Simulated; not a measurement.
Mt4+, configuration [Rn] 5f14 6d5 (the NIST ground configuration).

Calculated with a radial shooting solver on a logarithmic mesh with Libxc functionals: non-relativistic Kohn-Sham, PBE, spin-polarised, spherical densities, point nucleus; open shells are filled with parallel spins first (spin-orbit coupling, left out, can overturn this in heavy ions); relativity is left out, which matters for an element this heavy.

Energy parts (hartree):
total: -38386.1905
kinetic: 38379.8342
electron-nucleus: -90862.0277
Hartree: 14669.7290
exchange-correlation: -573.7259

Orbitals (lengths in bohr, moments of r in powers of bohr; <r^-3> diverges for s and p1/2; r(max) is where P^2 peaks):
orbital  occ.  eigenvalue (hartree)      <r^2>    r(max)      <r>  <r^-3>
1s down     1             -5251.504  0.0002564  0.009206  0.01386       -
1s up       1             -5251.504  0.0002564  0.009206  0.01386       -
2s up       1             -944.1133   0.003888   0.04958  0.05764       -
2s down     1             -944.1046   0.003888   0.04958  0.05764       -
2p up       3             -918.6195   0.002842   0.03829  0.04851   47760
2p down     3             -918.6127   0.002842   0.03829  0.04851   47760
3s up       1             -252.9607    0.02283    0.1326   0.1417       -
3s down     1             -252.9574    0.02283    0.1326   0.1417       -
3p up       3             -240.0099    0.02066    0.1238   0.1338   11210
3p down     3             -240.0069    0.02066    0.1238   0.1338   11210
3d up       5             -215.7996    0.01539   0.09582   0.1151    2078
3d down     5             -215.7945    0.01539   0.09582   0.1151    2078
4s up       1             -71.15713    0.09677    0.2830   0.2935       -
4s down     1             -71.15236    0.09676    0.2830   0.2935       -
4p up       3             -64.82066    0.09550    0.2785   0.2906    3142
4p down     3             -64.81544    0.09549    0.2785   0.2906    3142
4d up       5             -52.91343    0.09104    0.2643   0.2820   547.0
4d down     5             -52.90693    0.09103    0.2644   0.2820   547.0
4f up       7             -36.14870    0.07820    0.2174   0.2607   153.7
4f down     7             -36.14251    0.07819    0.2174   0.2607   153.7
5s up       1             -17.98232     0.3729    0.5570   0.5782       -
5s down     1             -17.97081     0.3729    0.5571   0.5782       -
5p up       3             -15.25172     0.3941    0.5664   0.5932   863.8
5p down     3             -15.24032     0.3940    0.5665   0.5932   863.2
5d up       5             -10.31026     0.4493    0.5869   0.6302   133.2
5d down     5             -10.29786     0.4486    0.5870   0.6299   133.2
5f up       7              -4.08302     0.6363    0.6342   0.7395   26.95
5f down     7              -4.06071     0.6282    0.6341   0.7356   27.15
6s up       1              -4.04084      1.689     1.144    1.233       -
6s down     1              -3.93643      1.664     1.136    1.223       -
6p up       3              -3.17366      1.994     1.221    1.337   157.7
6p down     3              -3.05605      1.969     1.211    1.328   162.8
6d up       5              -1.81741      3.114     1.454    1.663   16.74
6d down     0              -1.68508      3.158     1.443    1.671   16.93

The highest occupied level is 6d up at -49.454 eV. The spin density at the nucleus is -5.725 e/bohr^3 (1s -0.057, 2s -0.196, 3s -0.272, 4s -0.003, 5s 0.645, 6s -5.842). Summed over all electrons, <r^2> = 50.39 bohr^2, which gives a Langevin (diamagnetic) susceptibility term of -39.9 x 10^-6 cm^3/mol. The density falls to 0.001 e/bohr^3 at r = 3.35 bohr. The electron density at the nucleus is 9.4e+05 e/bohr^3. Virial ratio -V/T = 2.00017.

Cost: the calculation behind this needed 0.31 s of wall time on one thread (processor not recorded).
